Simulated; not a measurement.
CH$_{4}$O$_{3}$Si (`O[Si]1(O)CO1`). The species carries charge 0 and has multiplicity 1.

| atom | x (Å) | y (Å) | z (Å) |
| --- | --- | --- | --- |
| O1 | 0.069 | -1.701 | -0.969 |
| Si2 | 0.222 | -0.445 | 0.041 |
| O3 | 0.818 | -1.106 | 1.394 |
| C4 | -0.674 | 1.104 | -0.063 |
| O5 | 0.780 | 0.992 | -0.499 |
| H6 | -0.175 | -1.499 | -1.874 |
| H7 | 1.071 | -0.502 | 2.094 |
| H8 | -0.789 | 1.789 | 0.775 |
| H9 | -1.323 | 1.367 | -0.897 |

**Question.** List the harmonic frequencies (cm⁻¹, unscaled) at PBE0-D4/def2-TZVP. (Estimate.)

**Answer.** The program gave: 128, 249, 298, 303, 332, 359, 648, 728, 766, 803, 853, 867, 1028, 1090, 1095, 1156, 1469, 3096, 3168, 3930, 3931.

**Question.** Is this a minimum?

**Answer.** Yes, all 21 modes are real.

**Question.** Give the ideal-gas thermochemistry at 298.15 K and 1 bar (rigid rotor, harmonic oscillator; point group Cs, symmetry number 1).

**Answer.** Zero-point energy 157.3 kJ/mol; H(298) − E = 176.1 kJ/mol; entropy 321.9 J/(mol·K), of which translation 165.3, rotation 108.1, vibration 48.6; G(298) − E = 80.1 kJ/mol.

**Question.** And at 400, 500, 600, 800 and 1000 K?

**Answer.** 
```tsv
T (K)	H − E (kJ/mol)	S (J/mol/K)	G − E (kJ/mol)
400	187.1	353.7	45.7
500	199.7	381.6	8.9
600	213.4	406.5	-30.6
800	243.3	449.5	-116.3
1000	275.6	485.5	-209.9
```

Wall-clock times of runs on this molecule (9 atoms): PBE0-D4/def2-TZVP relaxation, 37 s; PBE0-D4/def2-TZVP vibrational analysis, 3 min. They ran on 2 threads of Arm Neoverse V1. The hosts were shared, and the program was a development build.
